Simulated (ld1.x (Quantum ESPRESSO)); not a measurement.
## Before and after: TM potential for U (Z = 92)

- Element: uranium (U)
- Generator: ld1.x (Quantum ESPRESSO) 7.5
- Type: norm-conserving Troullier–Martins (Kleinman–Bylander form)
- Functional: PBE
- Relativity: scalar-relativistic
- Frozen core: [Rn]
- Valence charge: 6
- Reference configuration: 5f3 6d1 7s2 7p0
- Partial waves: 7s (bound): rc 3.45 bohr; 7p (bound, empty): rc 3.45 bohr; 6d (bound): rc 4.00 bohr; 5f (bound): rc 1.70 bohr
- Local potential: all-electron potential smoothed inside 2.30 bohr (lloc = -2)
- Core correction: a·sin(br)/r model core inside 1.25 bohr

Change: all radii but the core radius scaled by about 0.74 (s 2.56, p 2.56, d 2.96, f 1.26 bohr); local potential all-electron potential smoothed inside 1.70 bohr (lloc = -2).

Cutoffs: the cutoffs (Ry, on a coarse ladder) from which the occupation-weighted sum of valence levels, in a spherical-Bessel basis at the reference potential, stays within 10 and 1 mRy of its value at 400 Ry; they do not see the model core or the augmentation charge, which bear on the density cutoff. Errors are all-electron minus pseudo energies relative to the spin-unpolarised reference configuration.

**Question.** What does the change do?

**Answer.** The potential gets harder (90 Ry and 100 Ry → 120 Ry and 140 Ry); both files keep a bound ghost (p, s); of the 5 tests that both files solve, the error grows in 0 and shrinks in 3 by more than 15 % and 0.3 meV (median size 70.5 → 64.2 meV). A smaller radius makes the pseudo-wave follow the all-electron one further in, where it bends more sharply, so more plane waves are needed. Less of the atom is replaced, so other configurations are described better.

| quantity | base | changed |
| --- | --- | --- |
| cutoff, loose | 90 Ry | 120 Ry |
| cutoff, tight | 100 Ry | 140 Ry |
| loose cutoff by channel (10 mRy a level) | s 6 Ry, d 8 Ry, f 80 Ry | s 10 Ry, d 8 Ry, f 110 Ry |
| bound ghosts | s, p | p, s |
| tests counted (converged, no solver errors) | 6 of 7 | 6 of 7 |
| error for 5f3 6d1 7s1 7p0, meV [ΔE 6.71 eV] | -13 | -10 |
| error for 5f3 6d1 7s0 7p0, meV [ΔE 18.75 eV] | -70 | -64 |
| error for 5f3 6d0 7s0 7p0, meV [ΔE 36.90 eV] | -277 | -310 |
| error for 5f3 6d2 7s0 7p0, meV [ΔE 8.22 eV] | -48 | -37 |
| error for 5f4 6d0 7s1 7p0, meV [ΔE 6.10 eV] | -418 | -311 |

Base: Tests not counted: 5f2 6d2 7s2 7p0 (solver errors, printed error -160 eV). These tests converged, but a pseudo level misses the all-electron one widely, so the file describes the atom poorly there or has found another state: 5f3 6d0 7s0 7p0: empty 7s by 2.8 eV (a node warning on the way). Changed file: Tests not counted: 5f3 6d1 7s0 7p2 (solver errors, printed error -7.6 eV). A true bound ghost makes a file unfit for plane-wave use even where its test errors are small: the radial tests pick states by their node count and pass the ghost by. Where a test does run into it, the solver fails or the error is huge.

Time and hardware: of two timed runs behind this, the shorter took 2.5 s of wall time and the longer 3.6 s, on one thread (processor not recorded).
